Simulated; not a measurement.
Reactions of CH9NOSi2, SMILES `C[SiH](N)O[SiH3]`.

Computed with an electronic-structure code on PBE0-D4/def2-TZVP structures; ΔE is electronic, products minus reactants. CBS: MP2 limit from def2 TZ/QZ plus the TZ coupled-cluster correction, frozen cores. This one scheme is used for every species. Triplets are unrestricted, without spin–orbit coupling. Each species was taken in one conformer, which may not be the lowest.

Q: Order these by ΔE at CCSD(T)/CBS, lowest first. (Estimate.)
A. `C[SiH](N)O[SiH3]` + `[AlH3]` → `C[SiH]([AlH2])O[SiH3]` + NH₃
B. `C[SiH](N)O[SiH3]` + NH₃ → `N[SiH](N)O[SiH3]` + CH₄
C. `C[SiH](N)O[SiH3]` → `NC([SiH3])[SiH2]O`
D. `C[SiH](N)O[SiH3]` + SiH₄ → `N[SiH]([SiH3])O[SiH3]` + CH₄
E. `C[SiH](N)O[SiH3]` → `C[SiH2]N[SiH2]O`
F. `C[SiH](N)O[SiH3]` → `[CH2]` (triplet) + `N[SiH2]O[SiH3]`
G. `C[SiH](N)O[SiH3]` + `ClCCl` → `[SiH3]C(Cl)Cl` + `C[SiH](N)O`
H. `C[SiH](N)O[SiH3]` + H₂O → `C[SiH](O)O[SiH3]` + NH₃

A: B (-71.5 kJ/mol), H (-46.1 kJ/mol), D (+10.7 kJ/mol), E (+53.5 kJ/mol), A (+80.6 kJ/mol), G (+115.2 kJ/mol), C (+277.5 kJ/mol), F (+486.5 kJ/mol).

Largest T1 diagnostic: 0.012, for `N[SiH]([SiH3])O[SiH3]`.

Wall-clock times of runs on species here: PBE0-D4/def2-TZVP relaxation (17 runs), 0.8 s to 1.9 min each. They ran on 2 to 4 threads of various AMD EPYC, Arm Neoverse and Intel Xeon processors (where recorded), plus one NVIDIA H100 GPU for 5 of the runs. Some shared hosts and GPUs; development build.
